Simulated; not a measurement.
Br2+, 33 electrons, occupied as [Ar] 3d8 4s2 4p3 4f2 (not the ground configuration).

All-electron calculation, Dirac Kohn-Sham, BLYP, spin-unpolarised, spherical densities, finite nucleus; open shells are shared between the two j in proportion to 2j + 1; Fermi nuclear charge, rms radius 4.1629 fm. Program: a radial shooting solver on a logarithmic mesh with Libxc functionals.

Energy parts (hartree):
total: -2597.88848
kinetic: 2664.60780
electron-nucleus: -6200.19753
Hartree: 1027.51231
exchange-correlation: -89.81107

Orbitals (lengths in bohr, moments of r in powers of bohr; r(90%) holds 90 % of the orbital's charge):
orbital      occ.  eigenvalue (hartree)       <r^4>      <r>  r(90%)     <r^2>
1s1/2           2             -492.1627  0.00001561  0.04275  0.0764  0.002461
2s1/2           2             -66.55809    0.003093   0.1892   0.293   0.04227
2p1/2           2             -60.23020    0.002128   0.1627   0.266   0.03249
2p3/2           4             -58.48383    0.002301   0.1666   0.272   0.03393
3s1/2           2             -11.25429      0.1778   0.5415   0.803    0.3367
3p1/2           2              -9.04935      0.1972   0.5432   0.825    0.3446
3p3/2           4              -8.78387      0.2111   0.5528   0.840    0.3567
3d3/2         3.2              -4.97048      0.2749   0.5504   0.892    0.3688
3d5/2         4.8              -4.92584      0.2811   0.5537   0.897    0.3730
4s1/2           2              -2.23419       7.846    1.424    2.07     2.292
4p1/2           1              -1.65915       12.21    1.573    2.31     2.816
4p3/2           2              -1.62311       12.94    1.596    2.35     2.899
4f5/2    0.857143              -0.26866       799.1    4.340    6.66     21.86
4f7/2     1.14286              -0.26862       799.5    4.341    6.66     21.87

The highest occupied level is 4f7/2 at -7.310 eV. The density falls to 0.001 e/bohr^3 at r = 5.22 bohr. The electron density at the nucleus is 4.444e+04 e/bohr^3.

Run time: the calculation behind this needed 0.11 s (wall time) on one thread (processor not recorded).
